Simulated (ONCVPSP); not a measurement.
Pseudopotential generation for nobelium (No): ONCV, BLYP, scalar-relativistic.

No, optimised norm-conserving Vanderbilt (ONCV), made with ONCVPSP 4.0.1 (BLYP, scalar-relativistic). Core [Xe] 4f14 5d10, reference 5f14 6s2 6p6 7s1 (charge +1). Waves: 6s+7s: rc 2.15 bohr, ncon 4, nbas 7, qcut 6.3 1/bohr, 2 projectors; 6p: rc 2.50 bohr, ncon 4, nbas 9, qcut 4.7 1/bohr, 2 projectors, debl 0.4 Ha; d scattering state at 0.4 Ha: rc 2.45 bohr, ncon 4, nbas 9, qcut 3.7 1/bohr, 3 projectors, debl 0.8 Ha; 5f: rc 1.50 bohr, ncon 5, nbas 10, qcut 10.9 1/bohr, 3 projectors, debl 2 Ha. Local part: polynomial inside 1.35 bohr (lpopt 5, dvloc0 0 Ha). Core correction: Teter function, fcfact 1.75, rcfact 1.75.

In the p channel the program set the typed energies aside and used -1.194, 0.250 Ha. In the d channel the program set the typed energies aside and used 0.050, 0.850, 1.650 Ha.

(1) Is a potential produced?

Answers

(1) No. ONCVPSP 4.0.1 stopped with "sratom123: lschfb convergence ERROR n,l,iter= 5 2 4": the all-electron bound-state solver failed for one shell.

Time and hardware: the ONCVPSP run behind this lasted 4.9 s of wall time on one thread (processor not recorded).
